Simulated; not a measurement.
```yaml
crystal:
  periodic: [false, false, false]
  atoms:
    - {symbol: Ir, position_ang: [-0.431593, -0.427832, 0.570712]}
    - {symbol: Ge, position_ang: [1.688798, -0.188157, 2.041435]}
    - {symbol: Ge, position_ang: [-1.258255, 1.857934, 0.179213]}
    - {symbol: Ge, position_ang: [-0.415246, -1.824121, -1.558594]}
    - {symbol: Ge, position_ang: [1.365684, 1.752803, 0.220753]}
    - {symbol: Ge, position_ang: [0.050412, 0.892768, -2.112097]}
    - {symbol: Ge, position_ang: [-2.307167, -0.073665, -1.352389]}
    - {symbol: Ge, position_ang: [-0.516215, -1.364003, 2.762328]}
    - {symbol: Ge, position_ang: [1.823592, -0.625716, -0.751372]}
basis:
  gaussian: {orbitals: def2-TZVPD, initial_orbitals: start.molden}
total_charge: -1
magnetization: {spin_polarized: true, initial_magnetization: 2}
hamiltonian: {xc: pbe0, dispersion: d4}
scf: {omitted_lower_state_checks: [starts]}
output: {orbitals: {seedname: orbitals}}
```

The file start.molden holds the orbitals of an earlier run on this structure, at another level or in another basis.

```sh
$ dft run in.yaml --threads 6 --pin off --events-out ev --progress --plain --max-ram 7833MiB
```

Task: Does this run fit into the memory that it is given?

Result: No. It has 475 basis functions, and the program plans for 12 GiB where 8 GiB are given.

The PBE0-D4/def2-TZVPD single point behind this (9 atoms in its input) lasted 19 s of wall time on 6 threads of Intel Xeon at 2.5 GHz. The host was shared with other jobs. The program was a development build.
